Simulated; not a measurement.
`[CH3][Ge]([OH])([OH])[Cl]` + `[SH][In]([Cl])[Cl]` → `[OH][Ge]([OH])([SH])[Cl]` + `[CH3][In]([Cl])[Cl]`  (redistribution)

Program: an electronic-structure code. Geometries: PBE0-D4/def2-TZVP. ΔE: electronic, gas phase. CBS: MP2 limit from def2 TZ/QZ plus the TZ coupled-cluster correction, frozen cores. Functionals use def2-TZVPP. B3LYP here is the variant with VWN-RPA as its local correlation; programs differ in this. def2 core potentials past Kr. For Ge, In outer-core shells are correlated without core-valence functions, which leaves a few kJ/mol of doubt a bond. Scalar relativity is left out up to krypton. One conformer a species, not always the lowest.

`[CH3][Ge]([OH])([OH])[Cl]`:

Cartesian coordinates in Å:
```
C 0.390 1.285 0.725
Ge -0.208 -0.325 -0.132
O -0.968 0.114 -1.655
O 1.082 -1.485 -0.468
Cl -1.625 -1.402 1.100
H -0.448 1.975 0.822
H 1.169 1.742 0.115
H 0.788 1.052 1.712
H -1.134 -0.644 -2.221
H 0.955 -2.313 0.002
```

`[SH][In]([Cl])[Cl]`:

Cartesian coordinates in Å:
```
S 1.091 1.476 0.505
In -0.507 -0.121 -0.153
Cl -2.680 0.461 -0.642
Cl 0.050 -2.354 -0.336
H 2.047 0.538 0.626
```

`[OH][Ge]([OH])([SH])[Cl]`:

```xyz
8

O    -0.416   -1.720   -0.634
Ge    0.041   -0.204    0.108
O     1.610   -0.589    0.776
S     0.090    1.482   -1.318
Cl   -1.339    0.321    1.671
H    -1.222   -1.648   -1.152
H     2.046    0.179    1.156
H    -0.809    2.179   -0.606
```

`[CH3][In]([Cl])[Cl]`:

```xyz
7

C    -1.043   -0.252    0.364
In    0.911    0.228   -0.322
Cl    2.010   -0.893   -2.033
Cl    2.223    1.937    0.546
H    -1.461    0.604    0.891
H    -1.666   -0.520   -0.488
H    -0.975   -1.103    1.042
```

Problem. Is it downhill or uphill in electronic energy at CCSD(T)/CBS, and by how much? (Best estimate.)

Solution. The calculation gave: Uphill: ΔE = +12.8 kcal/mol.

Problem. What do these levels give: revPBE-D4, r2SCAN-D4, B3LYP-D4, r2SCANh-D4, CAM-B3LYP-D4, B2PLYP, PBE-QIDH, revPBE, BLYP, MP2/def2-SVP, HF/def2-QZVPP, CCSD/CBS(def2)? (Estimate.)

Solution. The calculation gave: revPBE-D4 10.5, r2SCAN-D4 11.7, B3LYP-D4 11.8, r2SCANh-D4 12.0, CAM-B3LYP-D4 12.5, B2PLYP 12.2, PBE-QIDH 12.4, revPBE 10.9, BLYP 11.3, MP2/def2-SVP 13.3, HF/def2-QZVPP 14.8, CCSD/CBS(def2) 13.3 kcal/mol.

Largest T1 diagnostic among the species: 0.013.

In def2-TZVPP, CCSD(T) changes the Hartree–Fock value by −2.7 kcal/mol (the triples alone add −0.4 kcal/mol) and MP2 changes it by −3.1 kcal/mol. From PBE to PBE0 (25 % exact exchange), in def2-TZVPP and without D4, ΔE moves by +1.0 kcal/mol. Leaving LDA and LC-ωPBE aside and taking each functional with its dispersion term where it has one, the values, not all of them listed here, spread over 2.6 kcal/mol, from revPBE-D4 to BHLYP-D4.

Wall times of runs on species here (5 to 10 atoms): revPBE-D4/def2-TZVPP single point (4 runs), 2 to 2.5 s each; PBE0-D4/def2-TZVPP single point (4 runs), 2.8 to 5.5 s each; CAM-B3LYP-D4/def2-TZVPP single point (4 runs), 3.5 to 5.5 s each; B3LYP-D4/def2-TZVPP single point (4 runs), 4.3 to 6.5 s each; MP2/def2-QZVPP single point (4 runs), 13 to 27 s each; CCSD(T)/def2-TZVPP single point (4 runs), 90 s to 5.1 min each. They ran on 2 to 4 threads of Arm Neoverse V1 (where recorded). Some hosts were shared, so the times are rough. The program was a development build.
